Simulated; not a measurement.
Reactions of `[OH][InH][Cl]`.

Isolated molecules relaxed with PBE0-D4/def2-TZVP; ΔE leaves out vibrations. CBS: MP2 limit from def2 TZ/QZ plus the TZ coupled-cluster correction, frozen cores. This one scheme is used for every species, atoms too. Open shells (•) are unrestricted, without spin–orbit coupling. Spin–orbit coupling would lower the free atoms: a little for Cl, O; strongly for In. def2 core potentials past Kr. For Br, Ge, In, Se outer-core shells are correlated without core-valence functions, so the limit isn't a true one: a few kJ/mol of doubt a bond, and 10 to 20 or more in all where bonds break to atoms. Scalar relativity is left out up to krypton. Each species was taken in one conformer, which may not be the lowest.

```tsv
reaction	CCSD(T)/CBS(def2) (kJ/mol)
`[OH][InH][Cl]` + `C=C` → `C=[CH][InH][Cl]` + H₂O	?
`[OH][InH][Cl]` + CH₃OH → `C[O][InH][Cl]` + H₂O	1
`[OH][InH][Cl]` + `C[O][Ge][F]` → `[CH3][In]([OH])[Cl]` + `[OH][Ge][F]`	?
`[OH][InH][Cl]` + H₂S → `[OH][InH][SH]` + HCl	30
`[OH][InH][Cl]` → Cl• + `[OH][InH]`•	411
`[OH][InH][Cl]` + H₂O → `[OH][InH][OH]` + HCl	92
`[OH][InH][Cl]` + HBr → `[OH][InH][Br]` + HCl	-13
`[OH][InH][Cl]` + `C[SeH]` → `C[Se][InH][Cl]` + H₂O	-83
`[OH][InH][Cl]` → Cl• + 2 H• + In• + O•	?
`[OH][InH][Cl]` + `CC(C)N` → `CC(C)[NH][InH][Cl]` + H₂O	9
```

Q: Fill in the missing values. (An estimate is asked.)

A: the program gave: `[OH][InH][Cl]` + `C=C` → `C=[CH][InH][Cl]` + H₂O: +39.9 kJ/mol; `[OH][InH][Cl]` + `C[O][Ge][F]` → `[CH3][In]([OH])[Cl]` + `[OH][Ge][F]`: -84.1 kJ/mol; `[OH][InH][Cl]` → Cl• + 2 H• + In• + O•: +1381.1 kJ/mol.

Largest T1 diagnostic: 0.021, for `[OH][InH]`•.

Wall times of runs on species here (2 to 15 atoms): PBE0-D4/def2-TZVP relaxation (20 runs), 0.6 to 79 s each on 2 to 4 threads, plus one NVIDIA H100 GPU for one of the runs; PBE0-D4/def2-TZVP vibrational analysis (17 runs), 0.8 s to 2.7 min each on 2 to 4 threads. They ran on various AMD EPYC and Arm Neoverse processors (where recorded). Some hosts and some GPUs were shared, so the times are rough. The program was a development build.
